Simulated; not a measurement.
Input (PBE0/def2-TZVP):

Input:
```yaml
crystal:
  periodic: [false, false, false]
  atoms:
    - {symbol: Sn, position_ang: [0.38816642, 0.33636741, -0.25175574]}
    - {symbol: O, position_ang: [-1.05484316, 1.30050212, -0.95099031]}
    - {symbol: Cl, position_ang: [-0.64526915, -1.60131693, 1.18798290]}
basis:
  gaussian:
    orbitals: def2-TZVP
hamiltonian:
  xc: {name: PBE0}
total_charge: -1
```

Output:

```
Functional definition: PBE0
integrals: 0.04 GiB planned
880 factors; their error is unknown
mean field: 0.38 GiB planned
mean field evaluation 1: about -20396.5779 eV, gradient 3.4e1 eV
mean field evaluation 2: about -20333.9603 eV, gradient 1.6e2 eV
mean field evaluation 4: about -20399.0354 eV, gradient 4.9e0 eV
mean field evaluation 8: about -20399.0792 eV, gradient 1.5e-1 eV
mean field evaluation 16: about -20399.2033 eV, gradient 1.7e-4 eV
mean field -20399.20326935 eV, -749.6568930721 hartree, gradient 5.7e-5 eV, S^2 0.000000; 0 other end points of the search recorded, 0 dependent functions left out
reference -20399.20329772 eV, -749.6568941145 hartree; 24, 24 occupied and 94, 94 virtual orbitals, 880 factors
Total energy: -20399.20329772 eV, -749.6568941145 hartree
```
